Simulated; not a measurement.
cis-MnBr2(acac)2 (C10H14Br2MnO4). The state is a quartet with charge 0. Geometry PBE-D4/def2-SVP; atoms count from 1.

```xyz
31

Mn    1.192    0.221    0.284
Br    2.254    2.036    1.374
Br    3.171   -1.031   -0.080
O    -0.547    1.081    0.586
C    -1.041    2.062   -0.072
C    -2.306    2.640    0.510
C    -0.481    2.604   -1.248
C     0.671    2.079   -1.864
C     1.184    2.652   -3.160
O     1.373    1.105   -1.405
H    -2.799    3.355   -0.175
H    -3.005    1.821    0.771
H    -2.051    3.162    1.456
H    -0.995    3.442   -1.734
H     0.494    3.398   -3.595
H     1.361    1.831   -3.882
H     2.168    3.129   -2.971
O     0.905   -0.684    1.948
C     0.451   -1.871    2.131
C     0.506   -2.339    3.563
C    -0.062   -2.704    1.119
C    -0.198   -2.291   -0.224
C    -0.802   -3.216   -1.251
O     0.169   -1.151   -0.677
H    -0.006   -3.307    3.711
H     1.570   -2.436    3.863
H     0.058   -1.568    4.221
H    -0.419   -3.704    1.397
H    -1.270   -4.108   -0.795
H     0.002   -3.543   -1.944
H    -1.547   -2.664   -1.858
```

Single mean-field runs in def2-TZVP are fitted with def2-universal-jkfit. The charge 0 quartet is spin-contaminated (final ⟨S²⟩ up to 3.96, 3.75 for a pure state).

Q: Estimate the Mulliken populations of the heavy atoms from the PBE0/def2-TZVP orbitals of the program.

A: 
| atom | charge (e) | spin (α − β) | d electrons |
| --- | --- | --- | --- |
| Mn1 | 0.36 | 3.39 | 5.17 |
| Br2 | -0.26 | -0.11 | – |
| Br3 | -0.26 | -0.11 | – |
| O4 | -0.29 | -0.04 | – |
| C5 | 0.41 | 0.01 | – |
| C6 | -0.39 | -0.01 | – |
| C7 | -0.44 | 0.01 | – |
| C8 | 0.43 | 0.00 | – |
| C9 | -0.39 | -0.01 | – |
| O10 | -0.27 | -0.06 | – |
| O18 | -0.27 | -0.06 | – |
| C19 | 0.43 | 0.00 | – |
| C20 | -0.39 | -0.01 | – |
| C21 | -0.44 | 0.01 | – |
| C22 | 0.41 | 0.01 | – |
| C23 | -0.39 | -0.01 | – |
| O24 | -0.29 | -0.04 | – |
Mulliken values depend strongly on the basis.

Q: Where does the spin sit?

A: Summed by element: Mn 3.39, Br -0.22, O -0.19, C 0.02, H 0.00, of 3 unpaired in all. Largest on single atoms: Mn1 3.39, Br3 -0.11, Br2 -0.11.

Q: And the Mayer bond orders between heavy atoms (over 0.3)?

A: Mn1–Br2 1.02 (2.37 Å); Mn1–Br3 1.02 (2.37 Å); Mn1–O4 0.59 (1.96 Å); Mn1–O10 0.69 (1.92 Å); Mn1–O18 0.69 (1.92 Å); Mn1–O24 0.59 (1.96 Å); O4–C5 1.41 (1.28 Å); C5–C6 0.97 (1.51 Å); C5–C7 1.36 (1.41 Å); C7–C8 1.39 (1.41 Å); C8–C9 0.98 (1.51 Å); C8–O10 1.35 (1.28 Å); O18–C19 1.35 (1.28 Å); C19–C20 0.98 (1.51 Å); C19–C21 1.39 (1.41 Å); C21–C22 1.36 (1.41 Å); C22–C23 0.97 (1.51 Å); C22–O24 1.41 (1.28 Å).
